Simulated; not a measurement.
Candidate structures and what became of them. H8NSi3, drawn as [SiH2]N([SiH3])[SiH3]. Multiplicity 2 throughout.

Atoms are numbered as in this geometry, which each start damages in one way:

```xyz
12

Si    -1.5434     1.1589    -0.0618
N     -0.0915     0.1889    -0.0492
Si    -0.1827    -1.5447    -0.1755
Si     1.4652     0.9337     0.1831
H     -2.3645     0.8054    -1.2168
H     -2.2612     1.0445     1.2083
H      0.3598    -1.9496    -1.4713
H     -1.5949    -1.9021    -0.0682
H      0.5778    -2.1487     0.9174
H      1.9209     0.7322     1.5630
H      1.2853     2.3606    -0.0976
H      2.4293     0.3209    -0.7314
```
Charge 0, spin multiplicity 2.

Method: PBE0/def2-TZVP, unrestricted.

```
                                          start  first stationary point                                                                                       final structure  point group  ΔE (kcal/mol)
-  --------------------------------------------  ----------------------  ----------------------------------------------------------------------------------------------------  -----------  -------------
A                all coordinates scaled by 1.25                 minimum                                                                                            same bonds           C1            0.0
B             positions of N2 and Si4 exchanged                 minimum  lost Si–N, N–Si, Si–H, Si–H …; formed Si–Si, N–H, N–H, N–H … (bonds: 3 H–N, 5 H–Si, 1 N–Si, 2 Si–Si)           C1           40.7
C  every atom displaced at random, sigma 0.10 A                 minimum                                                                                            same bonds           C1            0.0
D                bond Si1-H5 stretched by 0.9 A                 minimum                                                                                            same bonds           C1            0.0
E                all coordinates scaled by 0.88                 minimum                                                                                            same bonds           C1            0.0
```

ΔE is the electronic energy of the final structure above the lowest one found. Bonds are judged by distance (1.2 times the sum of covalent radii, 1.32 for bridging hydrogen, 1.5 where pieces are held stiffly; atoms across a flat four-ring of two O, N, S or halogen bridges, and doubly bridged s-block atoms, are not joined). A few starts can't show that the lowest structure is among them.
